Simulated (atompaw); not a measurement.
## Cutoff test, manganese, PAW (atompaw)

```
Element                 : manganese
Generator               : atompaw 4.2.0.5
Type                    : PAW
Functional              : LDA (PW92)
Relativity              : scalar-relativistic
Frozen core             : [Ar]
Valence charge          : 7
Reference configuration : 3d5 4s0 4p0 (charge +2)
Partial waves           : 4s (bound, empty); 4s channel at 0.2 Ry; 4p (bound, empty); 4p channel at 0.5 Ry; 3d (bound); 3d channel at -0.95 Ry
Local potential         : ultrasoft scheme with l = 3 at 0.5 Ry, radius 1.85 bohr
Core correction         : smooth core density matched at 1.35 bohr
Augmentation charge     : besselshape compensation charge, radius 2.40 bohr; PAW radius 2.40 bohr; waves and projectors: bloechl
```

The pseudo-atom Hamiltonian at the reference potential is diagonalised in spherical Bessel functions j_l(qr) that vanish at 20 bohr, with q² up to the cutoff. All-electron valence levels (Ry): 4s -1.4390, 4p -1.0218, 3d -1.8097.

**Question.** How do the lowest levels (Ry) of each channel move with the cutoff, and are there ghosts?

**Answer.**

```csv
cutoff (Ry),s #1,s #2,p #1,p #2,d #1,f #1,Σ f·Δε (mRy)
8,-1.4386,-0.5375,-1.0205,-0.4180,-1.3017,-0.2729,2539.6
10,-1.4388,-0.5375,-1.0214,-0.4182,-1.4647,-0.2730,1724.8
12,-1.4388,-0.5381,-1.0217,-0.4182,-1.5857,-0.2731,1120.0
18,-1.4389,-1.0168,-1.0218,-0.4183,-1.7457,-0.2732,319.9
21,-1.6047,-1.4388,-1.0218,-0.4184,-1.7741,-0.2732,177.6
25,-1.9697,-1.4389,-1.0218,-0.4190,-1.7912,-0.2732,92.6
30,-2.2048,-1.4389,-1.0218,-0.5773,-1.8035,-0.2732,30.8
35,-2.2723,-1.4389,-1.2504,-1.0218,-1.8079,-0.2732,8.9
45,-2.2955,-1.4389,-1.6032,-1.0218,-1.8095,-0.2732,1.0
50,-2.2976,-1.4389,-1.6372,-1.0218,-1.8096,-0.2732,0.3
55,-2.2979,-1.4389,-1.6522,-1.0218,-1.8096,-0.2732,0.1
400,-2.2980,-1.4389,-1.6615,-1.0218,-1.8097,-0.2732,0.0
```

Result: ghost states, extra bound levels that the all-electron valence spectrum of the same l lacks: s at -31.3 eV, p at -22.6 eV (a true bound ghost makes a file unfit for plane-wave use); 10 mRy is reached at 35 Ry and 1 mRy at 45 Ry.

The atompaw run behind this took 1.1 s (wall time) on one thread (processor not recorded).
